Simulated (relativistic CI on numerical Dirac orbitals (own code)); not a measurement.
## Energy levels of Hs XLI

Calculated at this level of theory: Dirac-Coulomb-Breit CI, KLI orbitals optimised for each configuration, model QED (radiative potential, 1s self-energy scaled to tabulated hydrogen-like ionisation energies), unscaled Slater integrals (own radial code, finite nucleus).

CI space (outside the closed core [Kr] 4d10 4f14): 5s2 5p6, 5s2 5p5 5d, 5s2 5p5 5f, 5s 5p6 5d, 5s2 5p5 5g, 5s 5p6 5f, 5s2 5p5 6s, 5s 5p6 5g, 5p6 5d2, 5p5 5d3, 5p5 5d2 5f, 5p5 5d2 5g, 5p5 5d2 6s. Double excitations out of closed p, d and f shells are left out; levels of such configurations are missing from the list, as are those of other unlisted configurations, and high levels can miss mixing partners.

| No. | Configuration | Term | J | E (eV) | % | Next component (%) | Landé g |
| --- | --- | --- | --- | --- | --- | --- | --- |
| 1 | 5s2 5p6 | 1S | 0 | 0.00 | 100 |  |  |
| 2 | 5s2 5p5 5d | 3P° | 0 | 147.78 | 100 |  |  |
| 3 | 5s2 5p5 5d | 3P° | 1 | 152.51 | 67 | 31 3D° | 1.175 |
| 4 | 5s2 5p5 5d | 3F° | 3 | 154.27 | 55 | 37 1F° | 1.067 |
| 5 | 5s2 5p5 5d | 3D° | 2 | 155.38 | 54 | 19 3F° | 1.072 |
| 6 | 5s2 5p5 5d | 3F° | 4 | 184.88 | 100 |  | 1.246 |
| 7 | 5s2 5p5 5d | 1D° | 2 | 187.05 | 47 | 42 3P° | 1.202 |
| 8 | 5s2 5p5 5d | 3D° | 3 | 191.48 | 70 | 29 1F° | 1.230 |
| 9 | 5s2 5p5 5d | 1P° | 1 | 207.30 | 56 | 24 3D° | 0.974 |
| 10 | 5s2 5p5 5d | 3F° | 2 | 353.97 | 73 | 21 1D° | 0.764 |
| 11 | 5s2 5p5 5d | 3D° | 1 | 368.92 | 44 | 43 1P° | 0.840 |
| 12 | 5s2 5p5 5f | 3D | 1 | 380.26 | 98 | 2 5s 5p6 5d 3D | 0.496 |
| 13 | 5s2 5p5 5f | 3D | 2 | 384.95 | 66 | 33 3F | 1.000 |
| 14 | 5s2 5p5 5f | 3G | 4 | 386.24 | 56 | 39 1G | 1.036 |
| 15 | 5s2 5p5 5f | 3F | 3 | 388.50 | 54 | 22 3G | 1.010 |
| 16 | 5s2 5p5 5d | 3P° | 2 | 388.57 | 46 | 37 3D° | 1.279 |
| 17 | 5s2 5p5 5d | 3F° | 3 | 390.37 | 43 | 34 1F° | 1.107 |
| 18 | 5s2 5p5 5f | 3G | 5 | 392.96 | 100 |  | 1.197 |
| 19 | 5s2 5p5 5f | 1F | 3 | 395.20 | 48 | 39 3D | 1.126 |
| 20 | 5s2 5p5 5f | 3F | 4 | 398.64 | 70 | 27 1G | 1.172 |
| 21 | 5s2 5p5 5f | 1D | 2 | 401.75 | 64 | 23 3F | 0.942 |
| 22 | 5s2 5p5 6s | 3P° | 2 | 462.35 | 100 |  | 1.497 |
| 23 | 5s2 5p5 6s | 1P° | 1 | 464.49 | 66 | 34 3P° | 1.164 |
| 24 | 5s 5p6 5d | 3D | 1 | 469.94 | 98 | 2 5s2 5p5 5f 3D | 0.495 |
| 25 | 5s 5p6 5d | 3D | 2 | 471.93 | 68 | 30 1D | 1.109 |
| 26 | 5s 5p6 5d | 3D | 3 | 501.86 | 98 | 1 5s2 5p5 5f 3F | 1.325 |
| 27 | 5s 5p6 5d | 1D | 2 | 507.98 | 70 | 30 3D | 1.046 |
| 28 | 5s2 5p5 5g | 3F° | 2 | 579.51 | 99 | 1 5s 5p6 5f 3F° | 0.664 |
| 29 | 5s2 5p5 5g | 3F° | 3 | 582.31 | 75 | 18 3G° | 1.017 |
| 30 | 5s2 5p5 5g | 3H° | 6 | 583.17 | 100 |  | 1.164 |
| 31 | 5s2 5p5 5g | 3H° | 5 | 583.42 | 55 | 41 1H° | 1.021 |
| 32 | 5s2 5p5 5g | 3G° | 4 | 585.74 | 48 | 40 3F° | 1.119 |
| 33 | 5s2 5p5 5g | 1G° | 4 | 586.80 | 55 | 26 3H° | 0.961 |
| 34 | 5s2 5p5 5f | 3G | 3 | 587.55 | 73 | 19 1F | 0.822 |
| 35 | 5s2 5p5 5g | 3G° | 5 | 588.52 | 69 | 25 1H° | 1.138 |
| 36 | 5s2 5p5 5g | 1F° | 3 | 588.95 | 59 | 40 3G° | 0.899 |
| 37 | 5s2 5p5 5f | 3F | 2 | 593.31 | 44 | 35 1D | 0.886 |
| 38 | 5s2 5p5 5f | 3D | 3 | 597.81 | 53 | 30 3F | 1.199 |
| 39 | 5s2 5p5 5f | 3G | 4 | 597.98 | 40 | 34 1G | 1.081 |
| 40 | 5s2 5p5 6s | 3P° | 0 | 665.32 | 100 |  |  |
| 41 | 5s2 5p5 6s | 3P° | 1 | 666.15 | 66 | 34 1P° | 1.326 |
| 42 | 5s 5p6 5f | 3F° | 2 | 703.00 | 99 | 1 5s2 5p5 5g 3F° | 0.663 |
| 43 | 5s 5p6 5f | 3F° | 3 | 703.46 | 74 | 25 1F° | 1.057 |
| 44 | 5s 5p6 5f | 3F° | 4 | 710.36 | 98 | 1 5s2 5p5 5g 3G° | 1.244 |
| 45 | 5s 5p6 5f | 1F° | 3 | 714.49 | 75 | 25 3F° | 1.018 |
| 46 | 5s2 5p5 5g | 3H° | 4 | 785.52 | 72 | 18 1G° | 0.858 |
| 47 | 5s2 5p5 5g | 3F° | 4 | 787.84 | 56 | 26 3G° | 1.153 |
| 48 | 5s2 5p5 5g | 3H° | 5 | 787.91 | 39 | 33 1H° | 1.065 |
| 49 | 5s2 5p5 5g | 3G° | 3 | 788.97 | 42 | 34 1F° | 0.913 |
| 50 | 5s 5p6 5g | 3G | 3 | 899.74 | 100 |  | 0.747 |
| 51 | 5s 5p6 5g | 3G | 4 | 900.09 | 95 | 5 1G | 1.045 |
| 52 | 5s 5p6 5g | 3G | 5 | 900.90 | 100 |  | 1.197 |
| 53 | 5s 5p6 5g | 1G | 4 | 903.30 | 94 | 5 3G | 1.000 |
| 54 | 5p6 5d2 | 3F | 2 | 941.52 | 72 | 24 1D | 0.774 |
| 55 | 5p6 5d2 | 3P | 0 | 949.14 | 68 | 32 1S |  |
| 56 | 5p6 5d2 | 3F | 3 | 974.18 | 99 |  | 1.079 |
| 57 | 5p6 5d2 | 3P | 2 | 977.61 | 50 | 28 1D | 1.174 |
| 58 | 5p6 5d2 | 3P | 1 | 978.77 | 99 |  | 1.497 |
| 59 | 5p6 5d2 | 1G | 4 | 979.18 | 72 | 27 3F | 1.064 |
| 60 | 5p6 5d2 | 3F | 4 | 1009.69 | 73 | 27 1G | 1.179 |
| 61 | 5p6 5d2 | 1D | 2 | 1012.45 | 47 | 46 3P | 1.207 |
| 62 | 5p6 5d2 | 1S | 0 | 1020.78 | 68 | 32 3P |  |
| 63 | 5p5 5d3(2D) | 3D° | 2 | 1090.78 | 28 | 19 5F° | 1.099 |
| 64 | 5p5 5d3(4F) | 5D° | 1 | 1092.71 | 27 | 22 3P° | 1.025 |
| 65 | 5p5 5d3(2D) | 3P° | 0 | 1093.46 | 47 | 47 5D° |  |
| 66 | 5p5 5d3(2D) | 3F° | 3 | 1095.09 | 25 | 18 3G° | 1.068 |
| 67 | 5p5 5d3(4F) | 5F° | 3 | 1119.90 | 37 | 24 5D° | 1.285 |
| 68 | 5p5 5d3(4P) | 5S° | 2 | 1122.10 | 28 | 22 3P° | 1.530 |
| 69 | 5p5 5d3(4F) | 5G° | 4 | 1122.25 | 30 | 22 5F° | 1.194 |
| 70 | 5p5 5d3(4F) | 5D° | 2 | 1124.03 | 39 | 35 3F° | 1.105 |

Energies count from the lowest computed level; ° marks odd parity. Percentages are summed over parent terms; the parents shown are those of the largest component, closed shells are left out there.

The mean weight of the leading LS term, summed over parents, in these 70 levels is 67 %, and that of the leading jj configuration (from the same eigenvectors) 96 %, so jj coupling describes them better and the LS labels are nominal.

At this charge energies of transitions that change n are usually good to better than 1 %, and those within a shell (Δn = 0) to a few per cent.

LS names give the leading component of a level, which can be under half, so a name can repeat, a term be missing and a line seem to break the LS rules.

Cost: the run behind this took 2.3 s of wall time on one thread of Arm Neoverse N1. The host was shared with other jobs, which can slow a run.
